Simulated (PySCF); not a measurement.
Finite-field polarisability of Br⁻ (bromine, charge -1)

[Kr], closed-shell 1S. All numbers are calculated (PySCF 2.14, a scalar-relativistic core potential, in aug-cc-pwCVDZ-PP with ECP10MDF (6s5p4d1f, 48 functions)). Frozen: 3s2 3p6 3d10. Energy changes in a uniform field (μhartree):

| axis | F (au) | HF | MP2 | CCSD | CCSD(T) |
| --- | --- | --- | --- | --- | --- |
| x | 0.0025 | -99.255 | -104.642 | -105.600 | -106.922 |
| x | 0.005 | -397.167 | -418.740 | -422.582 | -427.876 |

Problem. Derive α along x at CCSD(T) from the two fields.

Solution. With ΔE = −αF²/2 − γF⁴/24, α = −(16 ΔE(F) − ΔE(2F))/(6F²) = 34.21 bohr³.

Problem. And the mean polarisability at each level?

Solution. HF 31.76, MP2 33.48, CCSD 33.79, CCSD(T) 34.21 bohr³.

The polarisability of an anion needs two sets of diffuse s and p functions; this basis lacks them, so these values show the method and not the converged property.

A double-zeta set is small for polarisabilities.
